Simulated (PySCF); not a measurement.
## MgAt: frontier orbitals

r²SCAN at R = 2.692 Å; basis Mg cc-pVDZ, At cc-pVDZ-PP with ECP60; scalar-relativistic core potentials; PySCF 2.14. State: ²Σ⁺ (doublet), unpaired electrons σ ↑. Only the outer orbitals are listed, counted within each symmetry, core potentials removing the inner ones.

```json
{"spin": "α", "orbital": "7σ", "occ.": "1", "ε (eV)": "-18.84", "on Mg (%)": "2", "main shells (%)": "98 At s"}
{"spin": "α", "orbital": "8σ", "occ.": "1", "ε (eV)": "-7.69", "on Mg (%)": "35", "main shells (%)": "64 At p, 32 Mg s"}
{"spin": "α", "orbital": "4π", "occ.": "1", "ε (eV)": "-6.11", "on Mg (%)": "5", "main shells (%)": "95 At p"}
{"spin": "α", "orbital": "4π", "occ.": "1", "ε (eV)": "-6.11", "on Mg (%)": "5", "main shells (%)": "95 At p"}
{"spin": "α", "orbital": "9σ", "occ.": "1", "ε (eV)": "-5.03", "on Mg (%)": "81", "main shells (%)": "57 Mg s, 23 Mg p, 19 At p"}
{"spin": "α", "orbital": "5π", "occ.": "0", "ε (eV)": "-1.75", "on Mg (%)": "96", "main shells (%)": "95 Mg p"}
{"spin": "α", "orbital": "5π", "occ.": "0", "ε (eV)": "-1.75", "on Mg (%)": "96", "main shells (%)": "95 Mg p"}
{"spin": "α", "orbital": "10σ", "occ.": "0", "ε (eV)": "-0.12", "on Mg (%)": "101", "main shells (%)": "84 Mg p, 11 Mg s"}
{"spin": "β", "orbital": "7σ", "occ.": "1", "ε (eV)": "-18.72", "on Mg (%)": "3", "main shells (%)": "97 At s"}
{"spin": "β", "orbital": "8σ", "occ.": "1", "ε (eV)": "-7.43", "on Mg (%)": "29", "main shells (%)": "70 At p, 22 Mg s"}
{"spin": "β", "orbital": "4π", "occ.": "1", "ε (eV)": "-6.06", "on Mg (%)": "5", "main shells (%)": "95 At p"}
{"spin": "β", "orbital": "4π", "occ.": "1", "ε (eV)": "-6.06", "on Mg (%)": "5", "main shells (%)": "95 At p"}
{"spin": "β", "orbital": "9σ", "occ.": "0", "ε (eV)": "-3.24", "on Mg (%)": "87", "main shells (%)": "75 Mg s, 12 At p, 12 Mg p"}
{"spin": "β", "orbital": "5π", "occ.": "0", "ε (eV)": "-0.72", "on Mg (%)": "95", "main shells (%)": "95 Mg p"}
{"spin": "β", "orbital": "5π", "occ.": "0", "ε (eV)": "-0.72", "on Mg (%)": "95", "main shells (%)": "95 Mg p"}
```

**Question.** Which are the highest filled and the lowest empty level, where do they sit, and how wide is the gap?

**Answer.** Highest filled α 9σ at -5.03 eV (in %: 57 Mg s, 23 Mg p, 19 At p); lowest empty β 9σ at -3.24 eV (in %: 75 Mg s, 12 At p, 12 Mg p); the gap at r²SCAN is 1.79 eV.

The bond order (Mayer) is 1.11, the ⟨S²⟩ is 0.752 and the charge on Mg (Mulliken, basis-dependent) is 0.29. The charge on Mg (Löwdin, basis-dependent) is 0.21 and the dipole moment (positive dipole means Mg(−)At(+)) is -3.05 D.

Shares are Mulliken populations and can fall outside 0 to 100 %.

These are scalar-relativistic numbers at best; spin–orbit coupling would shift them, the dissociation energy most. The state is the lowest determinant that a PBE0 search found; another state may lie lower at other levels.
